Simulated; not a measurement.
Species: At7+. Configuration: [Xe] 4f14 5d10.

All-electron calculation, scalar-relativistic Kohn-Sham, PBE, spin-unpolarised, spherical densities, finite nucleus; Fermi nuclear charge, rms radius 5.5391 fm. Program: a radial shooting solver on a logarithmic mesh with Libxc functionals.

Energy parts (hartree):
| part | energy |
|---|---|
| total | -22848.7697 |
| kinetic | 26085.4072 |
| electron-nucleus | -56987.6135 |
| Hartree | 8461.8185 |
| exchange-correlation | -408.3819 |

Orbitals (lengths in bohr, moments of r in powers of bohr; <r^-3> diverges for s and p1/2):
orbital  occ.  eigenvalue (hartree)  <r^-3>       <r^4>
1s          2             -3525.915       -   2.954e-07
2s          2             -641.8933       -  0.00004198
2p          6             -546.6493   34170  0.00003569
3s          2             -159.0292       -    0.001496
3p          6             -131.9918    8038    0.001698
3d         10             -105.6130   952.6    0.001304
4s          2             -39.88161       -     0.03182
4p          6             -31.02094    2019     0.04303
4d         10             -21.13569   213.8     0.05642
4f         14             -10.32191   45.07     0.08024
5s          2              -9.98629       -      0.6791
5p          6              -7.41812   414.0       1.138
5d         10              -4.52873   32.96       2.692

The highest occupied level is 5d at -123.23 eV. For comparison, the ionisation energy in NIST's Atomic Spectra Database is 130 eV (theoretical). In exact Kohn-Sham theory the highest level is minus the ionisation energy, but local and semilocal functionals leave it too shallow, through self-interaction and a potential that decays too fast; potentials with the right tail come closer.

Beside tabulated values, note that scalar-relativistic runs lack spin-orbit coupling.

The run behind this needed 0.13 s of wall time on one thread (processor not recorded).
